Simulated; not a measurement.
A set of 12 reactions (redistribution), with CCSD(T)/CBS values in kJ/mol:

| reaction | ΔE |
| --- | --- |
| `CO[SiH2][SiH2]O` + `[NH2][SnH]([F])[Cl]` → `CO[SiH2][SiH](O)F` + `[NH2][SnH2][Cl]` | -87.6 |
| `CO[SiH2][SiH2]O` + `F[Si](Cl)(Cl)[SiH2]Cl` → `O[SiH2][SiH2][SiH2]Cl` + `CO[Si](F)(Cl)Cl` | -46.2 |
| `[BH2][GaH][O]C` + `CN([SiH3])[SiH3]` → `BN([SiH3])[SiH3]` + `C[O][GaH][CH3]` | -219.2 |
| `CO[SiH2][SiH2]O` + `BC[SiH2]F` → `O[SiH2][SiH2][SiH2]F` + `BCOC` | 187.1 |
| `CO[SiH2][SiH2]O` + `C[Se][Se]C` → `CO[SiH2][Se]C` + `C[Se][SiH2]O` | -126.6 |
| `CO[SiH2][SiH2]O` + `NBO[SiH3]` → `O[SiH2]BO[SiH3]` + `CO[SiH2]N` | 76.3 |
| `[F][GeH]([F])[SiH3]` + `C[SiH]([AlH2])[SiH3]` → `[F][GeH]([AlH2])[SiH3]` + `C[SiH](F)[SiH3]` | -81.5 |
| `C[SiH2][SiH2]C` + `C[Se][AsH2]` → `C[SiH2][SiH2][AsH2]` + `C[Se]C` | 35.5 |
| `C[NH][Ge]([F])([F])[F]` + `C[O][GeH]([F])[SeH]` → `[F][Ge]([F])([F])[SeH]` + `C[NH][GeH]([F])[O]C` | 8.9 |
| `C[O][Al]([CH3])[SiH3]` + `N[SiH](N)N` → `C[O][Al]([CH3])[NH2]` + `N[SiH](N)[SiH3]` | -5.1 |
| `CBO[SiH2]C` + `CC[SiH2]O` → `C[SiH2]C[SiH2]O` + `CBOC` | 124.6 |
| `CNB[SiH2]O` + `Cl[SiH2][S][GeH3]` → `O[SiH2]S[SiH2]Cl` + `CN[BH][GeH3]` | -52.9 |

Isolated molecules relaxed with PBE0-D4/def2-TZVP; ΔE leaves out vibrations. CCSD(T)/CBS is the MP2 limit (def2-TZVPP, def2-QZVPP) plus CCSD(T) − MP2 in def2-TZVPP, frozen cores. This one scheme is used for every species. DFT in def2-TZVPP. B3LYP here is the variant with VWN-RPA as its local correlation; programs differ in this. Elements past krypton have def2 core potentials. For As, Ga, Ge, Se, Sn outer-core shells are correlated without core-valence functions, which leaves a few kJ/mol of doubt a bond. Scalar relativity is left out up to krypton. Each species was taken in one conformer, which may not be the lowest.

Task: Give the mean, mean absolute and largest difference (level minus CCSD(T)/CBS, kJ/mol) for: B3LYP-D4, ωB97M-V, B2PLYP, PBE, B3LYP, MP2/def2-TZVPP, SCS-MP2/def2-TZVPP, CCSD/def2-TZVPP, CCSD(T)/def2-TZVPP, HF/def2-QZVPP, MP2/def2-QZVPP, SCS-MP2/def2-QZVPP, HF/CBS(def2), CCSD/CBS(def2). (Best estimate.)

Result: the program gave:
```tsv
level	mean	mean absolute	largest
B3LYP-D4	2.0	4.9	14.8
ωB97M-V	0.2	1.4	3.8
B2PLYP	1.6	2.9	8.5
PBE	2.3	9.8	-27.9
B3LYP	2.5	5.9	18.1
MP2/def2-TZVPP	-0.5	3.9	11.4
SCS-MP2/def2-TZVPP	0.9	2.8	7.5
CCSD/def2-TZVPP	0.2	2.7	-8.8
CCSD(T)/def2-TZVPP	0.2	2.7	6.5
HF/def2-QZVPP	2.7	7.1	18.0
MP2/def2-QZVPP	-0.5	3.8	13.6
SCS-MP2/def2-QZVPP	0.9	3.0	9.7
HF/CBS(def2)	2.7	7.1	18.1
CCSD/CBS(def2)	0.0	1.6	-3.3
```

The largest T1 diagnostic in the set is 0.015, for `[BH2][GaH][O]C` (customary mark 0.02).

CCSD(T)/CBS is a level of theory with its own doubt, and the functionals carry their triple-zeta basis error, so these figures describe this set and don't rank the functionals.

Wall-clock times of runs on species here (6 to 15 atoms): PBE0-D4/def2-TZVPP single point (44 runs), 1.3 to 6.5 s each on 2 to 4 threads, plus one NVIDIA H100 GPU for 4 of the runs; B97M-V/def2-TZVPP single point (27 runs), 3.5 to 17 s each on 2 to 4 threads; wB97M-V/def2-TZVPP single point (44 runs), 3.4 to 23 s each on 2 to 4 threads, plus one NVIDIA H100 GPU for 4 of the runs; MP2/def2-QZVPP single point (42 runs), 3.4 to 45 s each on 2 to 4 threads, plus one NVIDIA H100 GPU for 5 of the runs; PBE0-D4/def2-TZVP relaxation (44 runs), 11 s to 2.7 min each on 2 to 4 threads, plus one NVIDIA H100 GPU for 6 of the runs; PBE0-D4/def2-TZVP vibrational analysis (27 runs), 65 s to 4.8 min each on 2 to 4 threads. They ran on various AMD EPYC, Arm Neoverse and Intel Xeon processors (where recorded). Some hosts and some GPUs were shared with other jobs. The program was a development build.
